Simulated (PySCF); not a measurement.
# Electronic structure of Po (polonium, neutral) at the r2SCAN level

Configuration: [Xe] 4f14 5d10 6s2 6p4, high-spin 3P determinant. Calculation: PySCF 2.14, in x2c-QZVPPall; scalar relativity by spin-free X2C-1e.

* Total energy: -22198.10 hartree
* One-electron energy: -30318.66 hartree
* Hartree (Coulomb) energy: 8532.94 hartree
* Exchange-correlation energy: -412.39 hartree
* ⟨S²⟩: 2.0063
* ⟨L²⟩: 2.030
* Sum of ⟨r⟩: 50.87 bohr
* Sum of ⟨r²⟩: 75.60 bohr²
* Traceless quadrupole moment −½Σ⟨3z² − r²⟩ along its main axis: -3.44 e·bohr²
* Langevin diamagnetic susceptibility: -59.9 ×10⁻⁶ cm³/mol
* Time after the integrals: of the order of 22 core-seconds

```csv
shell,electrons,mean orbital energy (hartree),spread (hartree),"rms radius, mean of both spins (bohr)"
1s α,1,-3416.47290,0,0.0175
1s β,1,-3416.47115,0,0.0175
2s α,1,-617.57724,0,0.0706
2s β,1,-617.57721,0,0.0706
2p α,3,-529.75287,0.00171,0.0654
2p β,3,-529.75197,0.00073,0.0654
3s α,1,-150.38483,0,0.180
3s β,1,-150.38432,0,0.180
3p α,3,-125.13586,0.00374,0.183
3p β,3,-125.13510,0.00297,0.183
3d α,5,-98.75778,0.00333,0.168
3d β,5,-98.75706,0.00259,0.168
4s α,1,-35.24885,0,0.393
4s β,1,-35.24738,0,0.393
4p α,3,-26.88795,0.00743,0.420
4p β,3,-26.88644,0.00603,0.420
4d α,5,-17.03616,0.00744,0.445
4d β,5,-17.03441,0.00590,0.445
4f α,7,-6.41904,0.00809,0.469
4f β,7,-6.41700,0.00625,0.469
5s α,1,-6.40283,0,0.860
5s β,1,-6.39828,0,0.860
5p α,3,-4.01023,0.01585,0.977
5p β,3,-4.00747,0.01303,0.977
5d α,5,-1.24740,0.02030,1.26
5d β,5,-1.23997,0.01368,1.26
6s α,1,-0.65906,0,2.20
6s β,1,-0.59720,0,2.20
6p α,3,-0.23956,0.04156,2.99
6p β,1,-0.19097,0,2.99
```

Spin-orbit coupling is strong in this species (close to jj coupling), so the high-spin LS determinant is a model state, not a physical level.

Densities and radii are taken from the X2C orbitals without a picture-change correction, which distorts them close to the nucleus.
